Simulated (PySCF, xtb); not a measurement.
C4N4O4Si, SMILES C(=N[Si](N=C=O)(N=C=O)N=C=O)=O. Atoms are numbered in the order given.

```xyz
13

O      2.3467    -2.3467    -2.3467
C      1.6726    -1.6726    -1.6726
N      0.9793    -0.9793    -0.9793
Si     0.0000     0.0000     0.0000
N     -0.9793    -0.9793     0.9793
C     -1.6726    -1.6726     1.6726
O     -2.3467    -2.3467     2.3467
N     -0.9793     0.9793    -0.9793
C     -1.6726     1.6726    -1.6726
O     -2.3467     2.3467    -2.3467
N      0.9793     0.9793     0.9793
C      1.6726     1.6726     1.6726
O      2.3467     2.3467     2.3467
```

The structure is a stationary point at B3LYP-D3(BJ)/def2-SVP. The isomer is the one that the SMILES or the coordinates give; other isomers of the formula were not compared. The values are those of a single conformer.

The numbers are results of C-PCM-M06-2X/def2-SVP (PySCF 2.14.0), not measurements.

The values are the electrostatic part of the solvation free energy, E(continuum) − E(gas) at the gas-phase geometry, in a cavity of scaled van der Waals radii (PySCF's table); cavitation and dispersion terms are not included. In vacuum the orbital gap is 10.95 eV. The dipole moment in vacuum is 0.00 D.

Computed values in water (ε = 78.36), chlorobenzene (ε = 5.70), ethanol (ε = 24.85):
```json
[
 {"solvent": "water", "ε": "78.36", "ΔG(elec) (kcal/mol)": "-5.9", "dipole (D)": "0.00", "gap (eV)": "10.99"},
 {"solvent": "chlorobenzene", "ε": "5.70", "ΔG(elec) (kcal/mol)": "-4.8", "dipole (D)": "0.00", "gap (eV)": "10.98"},
 {"solvent": "ethanol", "ε": "24.85", "ΔG(elec) (kcal/mol)": "-5.7", "dipole (D)": "0.00", "gap (eV)": "10.99"}
]
```

For comparison, GFN2-xTB/ALPB(water) (xtb, at the GFN2-xTB geometry, all terms of that model) gives 0.4 kcal/mol.
